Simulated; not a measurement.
Reactions of BClH4SeSi (`[SiH3]B(Cl)[SeH]`).

Calculated with an electronic-structure code (gas phase, PBE0-D4/def2-TZVP geometries, no zero-point term in ΔE). CCSD(T)/CBS adds triple-zeta CCSD(T) − MP2 to the extrapolated MP2 energy (def2 sets, frozen cores). This one scheme is used for every species. Functionals use def2-TZVPP. B3LYP here is the variant with VWN-RPA as its local correlation; programs differ in this. For Se outer-core shells are correlated without core-valence functions, which leaves a few kJ/mol of doubt a bond. Scalar relativity is left out up to krypton. One conformer a species, not always the lowest. Close contacts that the SMILES don't draw, and that count in the energies: H···Al 1.98 Å in `[CH3][AlH][SiH2]S[SiH3]`.

| reaction | ωB97X-V (kcal/mol) | HF/CBS(def2) (kcal/mol) | ωB97M-V (kcal/mol) | B3LYP-D4 (kcal/mol) | CCSD(T)/CBS(def2) (kcal/mol) |
| --- | --- | --- | --- | --- | --- |
| `[SiH3]B(Cl)[SeH]` + `CN[SiH](C)F` → `C[SiH](F)N[SiH3]` + `CB(Cl)[SeH]` | -36.1 | -39.9 | -37.9 | -35.9 | -37.0 |
| `[SiH3]B(Cl)[SeH]` + `OC(F)[SiH](F)F` → `OC(F)B([SiH3])Cl` + `F[SiH](F)[SeH]` | 0.6 | -0.9 | 0.7 | 1.6 | 1.7 |
| `[SiH3]B(Cl)[SeH]` + `Cl[SiH](Cl)Cl` → `Cl[Si](Cl)(Cl)[SeH]` + `[SiH3]BCl` | 6.1 | 5.5 | 6.0 | 6.2 | 7.0 |
| `[SiH3]B(Cl)[SeH]` + `F[SiH]1CO1` → `FB([SiH3])[SeH]` + `Cl[SiH]1CO1` | 0.3 | -0.1 | 0.4 | 0.4 | 2.0 |
| `[SiH3]B(Cl)[SeH]` + `FB(F)Cl` → `FB(F)[SeH]` + `[SiH3]B(Cl)Cl` | 3.0 | 2.8 | 3.2 | 3.5 | 4.0 |
| `[SiH3]B(Cl)[SeH]` + `CB[SiH2]O` → `CBB([SiH3])Cl` + `O[SiH2][SeH]` | -1.7 | -4.5 | -2.1 | -1.6 | -0.9 |
| `[SiH3]B(Cl)[SeH]` + `[CH3][AlH][SiH2]S` → `[CH3][AlH][SiH2]S[SiH3]` + `ClB[SeH]` | -21.2 | -18.0 | -23.0 | -20.6 | -21.7 |
| `[SiH3]B(Cl)[SeH]` + `FC1(Cl)O[SiH2]1` → `FC1([SeH])O[SiH2]1` + `[SiH3]B(Cl)Cl` | -4.5 | -5.4 | -4.7 | -4.7 | -3.9 |
| `[SiH3]B(Cl)[SeH]` + CH₄ → `CB(Cl)[SeH]` + SiH₄ | -4.0 | -6.6 | -4.6 | -3.0 | -3.2 |
| `[SiH3]B(Cl)[SeH]` + `O=CO[SiH3]` → `[SiH3]BCl` + `O=C([SeH])O[SiH3]` | 24.8 | 24.4 | 25.4 | 24.5 | 27.0 |

Largest T1 diagnostic: 0.016, for `O=CO[SiH3]`.

Wall times of runs on species here (4 to 14 atoms): PBE0-D4/def2-TZVPP single point (28 runs), 0.25 to 5.5 s each; B97M-V/def2-TZVPP single point (19 runs), 1 to 11 s each; PBE0-D4/def2-TZVP relaxation (28 runs), 0.85 s to 2.3 min each; PBE0-D4/def2-TZVP vibrational analysis (19 runs), 1.7 s to 3.8 min each. They ran on 2 to 4 threads of various AMD EPYC, Arm Neoverse and Intel Xeon processors (where recorded). Some hosts were shared with other jobs. The program was a development build.
